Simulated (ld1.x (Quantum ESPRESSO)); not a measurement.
**PBE PAW dataset for cobalt, scalar-relativistic all-electron reference.**

cobalt, PAW, made with ld1.x (Quantum ESPRESSO) 7.5 (PBE, scalar-relativistic). Core [Ne], reference 3s2 3p6 3d7 4s2 4p0. Waves: 3s (bound): rcut 1.55, rcutus 1.70 bohr; 4s (bound): rcut 1.55, rcutus 1.70 bohr; 3p (bound): rcut 1.15, rcutus 1.25 bohr; 4p (bound, empty): rcut 1.15, rcutus 1.25 bohr; 3d (bound): rcut 0.95, rcutus 1.25 bohr; 3d channel at 1.25 Ry: rcut 0.95, rcutus 1.25 bohr. Local part: all-electron potential smoothed inside 1.15 bohr (lloc = -1). Core correction: Bessel-smoothed model core inside 0.90 bohr. Augmentation charge: GAUSS, radius 1.05 bohr.

All-electron outer shells of the reference configuration (PBE, scalar-relativistic, ld1.x):

| shell | level (eV) | outermost node (bohr) | outermost maximum (bohr) |
| --- | --- | --- | --- |
| 2s | -899.00 | 0.08 | 0.21 |
| 2p | -769.94 | – | 0.17 |
| 3s | -102.40 | 0.31 | 0.66 |
| 3p | -65.64 | 0.28 | 0.68 |
| 3d | -8.20 | – | 0.66 |
| 4s | -5.47 | 0.96 | 2.32 |
| 4p | -1.28 | 1.05 | 3.25 |

Calculated quality:

```json
{
 "Largest excitation error": "-2.0 meV (all-electron minus pseudo) for 3s2 3p6 3d7 4s0 4p0, out of 7 test configurations",
 "Lowest eigenvalue of the overlap operator": "-0.09 (s channel); it is negative, so in a basis up to 400 Ry S is not positive definite and the file is unfit for use"
}
```

The ghost test of this file was not conclusive. Its overlap operator is not positive definite in a basis up to 400 Ry (lowest eigenvalue s -0.09, p -0.07), so the file is unfit for use: the generalised eigenproblem breaks down once the basis is large enough, and its test numbers describe a broken file.

Generation and tests took about 1.5 s on one core of a shared server CPU.
